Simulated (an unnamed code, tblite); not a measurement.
Forces on `C[SiH2][SiH2][SiH2][SiH2][SiH2][SiH2][SiH2][SiH2]C` at its PBE-D4/def2-SVP geometry. The state is a singlet with charge 0.

The xTB rows come from tblite. B3LYP takes the VWN-RPA correlation.

GFN2-xTB (tblite), largest force 0.86 eV/Å:

```xyz
32
positions Å, forces eV/Å
C     2.921   -1.272    4.494    0.419   -0.136   -0.130
Si    1.257   -1.124    5.390   -0.669    0.245    0.412
Si    0.048    0.749    4.622   -0.067   -0.068   -0.021
Si   -0.919    0.272    2.530    0.134    0.104    0.055
Si    0.697   -0.444    0.975   -0.174   -0.097   -0.108
Si   -0.322   -0.853   -1.104    0.141    0.118    0.110
Si   -1.494    1.056   -1.824   -0.123   -0.146   -0.039
Si   -2.574    0.573   -3.857    0.085    0.180    0.006
Si   -0.932   -0.089   -5.410   -0.699   -0.500    0.041
C     0.410    1.242   -5.549    0.375    0.274   -0.109
H     3.537   -0.367    4.663   -0.327   -0.610   -0.149
H     2.775   -1.393    3.403    0.162    0.085    0.687
H     3.484   -2.150    4.868   -0.230    0.573   -0.311
H     1.477   -0.993    6.877    0.030   -0.226   -0.564
H     0.424   -2.361    5.163    0.433    0.398    0.121
H     0.977    1.928    4.464   -0.435   -0.352    0.148
H    -1.033    1.137    5.601    0.522   -0.018   -0.293
H    -1.945   -0.822    2.683    0.287    0.486   -0.111
H    -1.616    1.487    1.971    0.133   -0.549    0.170
H     1.749    0.625    0.818   -0.287   -0.494    0.121
H     1.378   -1.689    1.489   -0.102    0.521   -0.146
H     0.698   -1.246   -2.144   -0.468    0.016    0.320
H    -1.294   -1.996   -0.950    0.434    0.360   -0.165
H    -0.506    2.179   -2.021   -0.428   -0.333    0.178
H    -2.468    1.479   -0.753    0.475   -0.034   -0.372
H    -3.330    1.783   -4.351    0.118   -0.548    0.141
H    -3.565   -0.538   -3.620    0.284    0.515   -0.153
H    -0.332   -1.390   -4.937   -0.130    0.516   -0.304
H    -1.566   -0.340   -6.755    0.432    0.070    0.433
H     0.900    1.415   -4.569   -0.268   -0.076   -0.655
H     1.188    0.938   -6.277   -0.416    0.314    0.478
H    -0.025    2.204   -5.889    0.356   -0.588    0.208
```

r2SCAN-D4/def2-TZVP (unnamed code), largest force 0.53 eV/Å:

```
C 0.169 -0.031 -0.078
Si 0.091 -0.084 0.083
Si -0.042 0.132 0.072
Si -0.164 0.041 -0.039
Si 0.151 -0.023 0.021
Si 0.009 -0.147 -0.054
Si -0.010 0.134 0.073
Si -0.164 0.009 -0.011
Si 0.081 -0.025 -0.115
C 0.152 0.125 -0.031
H -0.281 -0.420 -0.077
H 0.085 0.057 0.521
H -0.246 0.405 -0.181
H -0.032 -0.046 -0.311
H 0.176 0.252 0.046
H -0.184 -0.239 0.036
H 0.225 -0.077 -0.194
H 0.200 0.218 -0.025
H 0.133 -0.247 0.109
H -0.195 -0.215 0.037
H -0.134 0.245 -0.111
H -0.207 0.082 0.205
H 0.194 0.221 -0.042
H -0.202 -0.214 0.042
H 0.198 -0.084 -0.219
H 0.150 -0.247 0.083
H 0.188 0.229 -0.047
H -0.124 0.272 -0.107
H 0.150 0.054 0.278
H -0.228 -0.085 -0.469
H -0.354 0.161 0.345
H 0.215 -0.452 0.160
```

B3LYP-D4/def2-TZVP (unnamed code), largest force 0.56 eV/Å:

```
C 0.234 -0.046 -0.133
Si 0.017 -0.145 0.193
Si -0.058 0.240 0.121
Si -0.277 0.059 -0.071
Si 0.270 -0.050 0.045
Si 0.028 -0.248 -0.114
Si -0.017 0.237 0.139
Si -0.282 0.032 -0.023
Si 0.040 -0.165 -0.174
C 0.215 0.179 -0.030
H -0.292 -0.442 -0.082
H 0.089 0.055 0.552
H -0.252 0.429 -0.196
H -0.036 -0.054 -0.372
H 0.214 0.304 0.051
H -0.224 -0.291 0.046
H 0.276 -0.096 -0.232
H 0.244 0.267 -0.033
H 0.163 -0.309 0.133
H -0.243 -0.263 0.046
H -0.159 0.314 -0.124
H -0.263 0.099 0.251
H 0.237 0.272 -0.052
H -0.247 -0.266 0.050
H 0.250 -0.103 -0.267
H 0.183 -0.304 0.101
H 0.231 0.276 -0.062
H -0.144 0.334 -0.124
H 0.182 0.066 0.330
H -0.239 -0.085 -0.498
H -0.368 0.176 0.363
H 0.228 -0.472 0.166
```

Wall-clock times with 32 atoms in the input: r2SCAN-D4/def2-TZVP single point in the unnamed code, 55 s on 6 threads; B3LYP-D4/def2-TZVP single point in the unnamed code, 91 s on 6 threads. They ran on Intel Xeon at 2.5 GHz. Each time covers all that its run computed. The hosts were shared with other jobs. The unnamed code was a development build.
